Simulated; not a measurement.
The gradient vanishes at this geometry of Mg2F4.

```xyz
6

Mg     0.0000     0.0000    -1.4320
Mg     0.0000     0.0000     1.4320
F      1.7038     0.0000    -1.0032
F     -1.7038     0.0000    -1.0032
F      0.0000     1.7038     1.0032
F      0.0000    -1.7038     1.0032
```
Charge 0, spin multiplicity 1.

### Question
A frequency calculation with B3LYP (VWN5)-D3(BJ)/def2-TZVP, restricted as run follows. What does it show?

### Answer
Saddle of order 3, 148i, 148i, 125i cm⁻¹. Vibrational wavenumbers (cm⁻¹): 148i, 148i, 125i, 51, 126, 173 (the lowest ones). The lowest imaginary mode moves mainly Mg2, F3, F4. Stepping along it and relaxing lowers the energy by 41.9 kcal/mol: the atoms rearrange to a network that is three-dimensional, 7 bonds (1 F with 1 neighbour, 3 F with 2 neighbours, 1 Mg with 3 neighbours, 1 Mg with 4 neighbours), and the point group is then C3v (minimum). The finite-difference Hessian keeps the D3 coordination weights fixed. Another start of this set ends 15.8 kcal/mol lower than the final point (planar, 6 bonds (2 F with 1 neighbour, 2 F with 2 neighbours, 2 Mg with 3 neighbours); D2h).
